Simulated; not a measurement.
Species: the mendelevium ion Md17+. Configuration: [Hg] 5f4. Calculated with a radial shooting solver on a logarithmic mesh with Libxc functionals: Dirac Kohn-Sham, PBE, spin-unpolarised, spherical densities, finite nucleus; open shells fill j = l - 1/2 first; Fermi nuclear charge, rms radius 5.89 fm (estimated from 0.836 A^(1/3) + 0.57 fm).

Spin-orbit splittings of the eigenvalues, e(l+1/2) - e(l-1/2), with zeta = 2 splitting/(2l+1) and mean radii in bohr:

shell	occ.	splitting (eV)	zeta (eV)	<r> j=l-1/2	<r> j=l+1/2
2p	6	6158	4105	0.03877	0.05031
3p	6	1453	969.0	0.1188	0.1394
3d	10	277.0	110.8	0.1195	0.1254
4p	6	397.5	265.0	0.2709	0.3098
4d	10	70.28	28.11	0.3031	0.3141
4f	14	19.72	5.634	0.2958	0.3010
5p	6	107.9	71.96	0.5646	0.6385
5d	10	17.05	6.820	0.6809	0.7024
5f	4	3.659	1.045	0.8027	0.8132

The calculation behind this took 0.16 s on one thread (processor not recorded).
